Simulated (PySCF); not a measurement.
Several molecules and their computed UV-vis stick spectra, shuffled. Computed, not measured: TDDFT CAM-B3LYP/def2-SVPD, vertical, gas phase, core orbitals frozen in the response in PySCF 2.14.0, density-fitted response routines. Geometries: PBE0-D3(BJ)/def2-SVP; one conformer of each isolated species. Triplets are in the Tamm–Dancoff approximation.

A. `C[C@@H]1CCCSS1`
B. `[BH3-][PH+](F)F`
C. `CCSC1CC1`
D. `C=CP(C)C#CC`

Lowest singlet levels (six at most, fewer where fewer were computed) with oscillator strengths:

1. 239 nm (f 0.015); 223 nm (f 0.125); 212 nm (f 0.087); 198 nm (f 0.009); 194 nm (f 0.021); 188 nm (f 0.049); T1 4.02 eV
2. 166 nm (f 0.006); 161 nm (f 0.004); 158 nm (f 0.010); 154 nm (f 0.042); 153 nm (f 0.030); 144 nm (f 0.194); T1 6.70 eV
3. 220 nm (f 0.002); 194 nm (f 0.051); 190 nm (f 0.012); 186 nm (f 0.025); 170 nm (f 0.004); 165 nm (f 0.017)
4. 295 nm (f 0.006); 239 nm (f 0.001); 216 nm (f 0.000); 203 nm (f 0.021); 196 nm (f 0.005); 189 nm (f 0.040)

Task: Which spectrum belongs to which structure?

Result: 1 = D, 2 = B, 3 = C, 4 = A.
- A: S1 at 4.20 eV, HOMO→LUMO (89%); Löwdin shares by element: HOMO sulfur 80%, carbon 11% or more; LUMO sulfur 84% (atoms not listed hold the other 16%); HOMO -7.55 and LUMO 0.41 eV.
- B: S1 at 7.46 eV, HOMO-1→LUMO (84%), HOMO-2→LUMO (9%); Löwdin shares by element: HOMO hydrogen 44% or more, boron 42%; LUMO phosphorus 38%, hydrogen 14% or more, fluorine 13% or more, boron 13% (atoms not listed hold the other 22%); HOMO -10.93 and LUMO 0.40 eV; point group Cs.
- C: S1 at 5.63 eV, HOMO→LUMO (35%), HOMO→LUMO+1 (34%), HOMO→LUMO+4 (13%); Löwdin shares by element: HOMO sulfur 67%, carbon 22% or more; LUMO carbon 29% or more, sulfur 28% (atoms not listed hold the other 43%); HOMO -7.67 and LUMO 1.30 eV.
- D: S1 at 5.19 eV, HOMO→LUMO+1 (54%), HOMO→LUMO+3 (18%); Löwdin shares by element: HOMO phosphorus 42%, carbon 35% or more (atoms not listed hold the other 23%); LUMO carbon 56% or more, phosphorus 12%, hydrogen 6% or more (atoms not listed hold the other 26%); HOMO -7.47 and LUMO 0.93 eV.

Cost: 4 timed runs behind this (TDDFT CAM-B3LYP/def2-SVPD; inputs of 8 to 17 atoms) took 64 s to 2.4 min of wall time each, on one thread of Arm Neoverse V1 or Intel Xeon Platinum 8259CL (where recorded). Some hosts were shared, so the times are rough.
